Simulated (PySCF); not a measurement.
## Computed properties of Al2(mu-F)2(H)4 (Al2F2H4), SMILES [F][AlH2].[F][AlH2] (of the two monomers; the molecule is their bridged dimer), neutral, multiplicity 1

Al2(mu-F)2(H)4 (Al2F2H4), SMILES [F][AlH2].[F][AlH2] (of the two monomers; the molecule is their bridged dimer), neutral, multiplicity 1. Coordinates come from a ωB97X-D3(BJ)/def2-SVP optimisation. The isomer is the one that the SMILES or the coordinates give; other isomers of the formula were not compared. The values are those of a single conformer. All values are computed for the isolated molecule unless a solvent is named; none is compared with measurement here.

**Structure.** The optimised structure has D2h symmetry. All 18 harmonic modes at ωB97X-D3(BJ)/def2-SVP (PySCF) are real, so it is a minimum.

**Vibrations.** The strongest infrared lines (harmonic, unscaled, degenerate partners summed) lie at 754 cm⁻¹ (645 km/mol, H 77 %, Al 18 %), 759 cm⁻¹ (578 km/mol, H 96 %), 2020 cm⁻¹ (519 km/mol, H 94 %). The softest mode is at 116 cm⁻¹ and the zero-point energy is 22.3 kcal/mol.

**Electronic structure.** HF/def2-TZVP (PySCF) places the frontier levels at -11.94 and 1.97 eV, a gap of 13.91 eV, and gives a dipole moment of 0.00 D and a mean polarisability of 45.2 bohr³. PBE/def2-TZVP (PySCF) at the same geometry gives -7.31 and -1.54 eV, so its gap is 8.14 eV narrower. An orbital gap is neither the optical nor the fundamental gap.

**Excitations.** TDDFT-M06-2X/def2-SVPD (PySCF) has S1 at 6.71 eV (185 nm, f = 0.000, dark); the most intense of the 10 singlets computed lies at 9.10 eV (f = 0.41). T1 (TDA) is at 6.29 eV. TDDFT-PBE/def2-SVPD (PySCF) puts S1 at 5.84 eV. No vertical singlet excitation falls in the visible range (under 3.1 eV).

**NMR.** GIAO shifts at PBE0/pcSseg-1 (PySCF) (non-relativistic, atoms alike by connectivity averaged): ¹H at 4.7 ppm against TMS; ¹⁹F at -191.6 ppm against CFCl3.
